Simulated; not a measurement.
One geometry of (Cl2Al-mu-NHMe)2 (C2H8Al2Cl4N2), several levels of theory.

```yaml
crystal:
  periodic: [false, false, false]
  atoms:
    - {symbol: Al, position_ang: [-1.105715, 0.311357, -0.890630]}
    - {symbol: Cl, position_ang: [-1.664892, 1.881368, -2.212673]}
    - {symbol: Cl, position_ang: [-2.358165, -1.384628, -0.630801]}
    - {symbol: N, position_ang: [0.747811, -0.227585, -1.226079]}
    - {symbol: C, position_ang: [1.044774, -1.633959, -1.605660]}
    - {symbol: Al, position_ang: [1.278816, 0.428243, 0.542081]}
    - {symbol: Cl, position_ang: [2.592864, 2.089525, 0.345506]}
    - {symbol: Cl, position_ang: [1.756836, -1.182991, 1.841283]}
    - {symbol: N, position_ang: [-0.555638, 1.049118, 0.839048]}
    - {symbol: C, position_ang: [-1.276894, 0.639728, 2.072941]}
    - {symbol: H, position_ang: [1.146687, 0.401599, -1.941393]}
    - {symbol: H, position_ang: [0.592920, -1.888397, -2.585164]}
    - {symbol: H, position_ang: [2.137310, -1.812167, -1.659252]}
    - {symbol: H, position_ang: [0.623316, -2.318373, -0.846379]}
    - {symbol: H, position_ang: [-0.566876, 2.079716, 0.773419]}
    - {symbol: H, position_ang: [-1.270732, -0.462834, 2.155881]}
    - {symbol: H, position_ang: [-0.789697, 1.054377, 2.977899]}
    - {symbol: H, position_ang: [-2.332734, 0.975914, 2.049964]}
basis:
  gaussian: {orbitals: def2-TZVP, initial_orbitals: start.molden}
hamiltonian: {xc: r2scan, dispersion: d4}
scf: {omitted_lower_state_checks: [starts]}
output: {forces: true, orbitals: {seedname: orbitals}}
```

The file start.molden holds the orbitals of an earlier run on this structure, at another level or in another basis.

```sh
$ dft run in.yaml --threads 4 --pin off --events-out ev --progress --plain --max-ram 6963MiB
```

It prints (some lines left out):

```
Functional definition: r2SCAN
2564 factors; their error is unknown
mean field evaluation 1: about -68477.9493 eV, gradient 1.4e1 eV
mean field evaluation 2: about -68478.0160 eV, gradient 1.1e-1 eV
mean field evaluation 4: about -68477.9800 eV, gradient 4.8e-4 eV
mean field -68477.97997579 eV, -2516.5193480683 hartree, gradient 1.2e-5 eV, S^2 0.000000; 0 other end points of the search recorded, 0 dependent functions left out
reference -68477.97999144 eV, -2516.5193486435 hartree; 64, 64 occupied and 330, 330 virtual orbitals, 2564 factors
Total energy: -68478.18783809 eV, -2516.5269868670 hartree
Atom 0 at    -1.105715     0.311357    -0.890630 Å, force     0.120543    -0.029560     0.100352 eV/Å
Atom 1 at    -1.664892     1.881368    -2.212673 Å, force     0.078178    -0.229819     0.189303 eV/Å
Atom 2 at    -2.358165    -1.384628    -0.630801 Å, force     0.185651     0.269221    -0.051949 eV/Å
Atom 3 at     0.747811    -0.227585    -1.226079 Å, force    -0.027188     0.486836     0.004857 eV/Å
Atom 4 at     1.044774    -1.633959    -1.605660 Å, force     0.097846    -0.543056    -0.120410 eV/Å
Atom 5 at     1.278816     0.428243     0.542081 Å, force    -0.142065    -0.042497    -0.057531 eV/Å
Atom 6 at     2.592864     2.089525     0.345506 Å, force    -0.187208    -0.241929     0.029716 eV/Å
Atom 7 at     1.756836    -1.182991     1.841283 Å, force    -0.060819     0.256771    -0.199306 eV/Å
Atom 8 at    -0.555638     1.049118     0.839048 Å, force     0.202517     0.259679    -0.356615 eV/Å
Atom 9 at    -1.276894     0.639728     2.072941 Å, force    -0.269185    -0.183658     0.460424 eV/Å
Atom 10 at     1.146687     0.401599    -1.941393 Å, force    -0.186190    -0.350381     0.338427 eV/Å
Atom 11 at     0.592920    -1.888397    -2.585164 Å, force     0.202157     0.152974     0.459575 eV/Å
Atom 12 at     2.137310    -1.812167    -1.659252 Å, force    -0.509602     0.117646     0.032703 eV/Å
Atom 13 at     0.623316    -2.318373    -0.846379 Å, force     0.197663     0.368062    -0.359952 eV/Å
Atom 14 at    -0.566876     2.079716     0.773419 Å, force    -0.015987    -0.515926     0.068765 eV/Å
Atom 15 at    -1.270732    -0.462834     2.155881 Å, force     0.015016     0.547002    -0.071327 eV/Å
Atom 16 at    -0.789697     1.054377     2.977899 Å, force    -0.206076    -0.178722    -0.447038 eV/Å
Atom 17 at    -2.332734     0.975914     2.049964 Å, force     0.504747    -0.142643    -0.019994 eV/Å
Dipole moment:    -0.005126    -0.024875     0.009944 e Å
Checks for a lower state left out: starts
```

It took 18 s on 4 threads of Arm Neoverse V2 on a shared host, peak host memory 1.1 GiB.

First input, but with `hamiltonian: {xc: pbe, dispersion: d4}`, `output: {orbitals: {seedname: orbitals}}` (abridged; 7.5 s):

```
Functional definition: PBE
mean field -68450.52918350 eV, -2515.5105500585 hartree, gradient 2.3e-5 eV, S^2 0.000000
Total energy: -68451.28398762 eV, -2515.5382885982 hartree
Checks for a lower state left out: starts
```

The first input with `hamiltonian: {xc: pbe0, dispersion: d4}`, `output: {orbitals: {seedname: orbitals}}` (abridged; 18 s):

```
Functional definition: PBE0
mean field -68456.61141186 eV, -2515.7340678280 hartree, gradient 1.8e-5 eV, S^2 0.000000
Total energy: -68457.27717915 eV, -2515.7585343247 hartree
Checks for a lower state left out: starts
```

First input, but with `gaussian: {orbitals: def2-SVP, initial_orbitals: start.molden}`, `hamiltonian: {xc: pbe0, dispersion: d4}`, `output: {orbitals: {seedname: orbitals}}` (abridged; 5.5 s):

```
Functional definition: PBE0
mean field -68429.32152488 eV, -2514.7311829792 hartree, gradient 4.8e-5 eV, S^2 0.000000
Total energy: -68429.98728639 eV, -2514.7556492636 hartree
Checks for a lower state left out: starts
```

First input, but with `hamiltonian: {xc: {name: BLYP}, dispersion: d4}`, `output: {orbitals: {seedname: orbitals}}` (abridged; 8 s):

```
Functional definition: BLYP
mean field -68482.43830985 eV, -2516.6831888232 hartree, gradient 2.5e-5 eV, S^2 0.000000
Total energy: -68483.99679479 eV, -2516.7404620884 hartree
Checks for a lower state left out: starts
```

As the first input, with `gaussian: {orbitals: def2-SVP, initial_orbitals: start.molden}`, `hamiltonian: {xc: pbe, dispersion: d4}`, `output: {orbitals: {seedname: orbitals}}` (abridged; 3.6 s):

```
Functional definition: PBE
mean field -68422.83867610 eV, -2514.4929426807 hartree, gradient 1.2e-5 eV, S^2 0.000000
Total energy: -68423.59347094 eV, -2514.5206808796 hartree
Checks for a lower state left out: starts
```

First input, but with `gaussian: {orbitals: def2-SVP, initial_orbitals: start.molden}`, `correlation: {method: mp2}`, `output: {orbitals: {seedname: orbitals}}` and without the key `hamiltonian` (abridged; 4.2 s):

```
Functional definition: HF
mean field -68320.67450731 eV, -2510.7384787271 hartree, gradient 3.9e-6 eV, S^2 0.000000
34 core orbitals not correlated: weight in the atoms' cores, before any rotation towards them, 1.000 or more for the frozen orbitals, at most 0.000 for the correlated occupied ones
second order -34.80630742 eV of doubles, -0.00000000 eV of singles
Total energy: -68355.48081473 eV, -2512.0175869322 hartree
Checks for a lower state left out: starts
```

Geometry: PBE-D4/def2-SVP.

Correlated methods freeze 34 core orbitals.
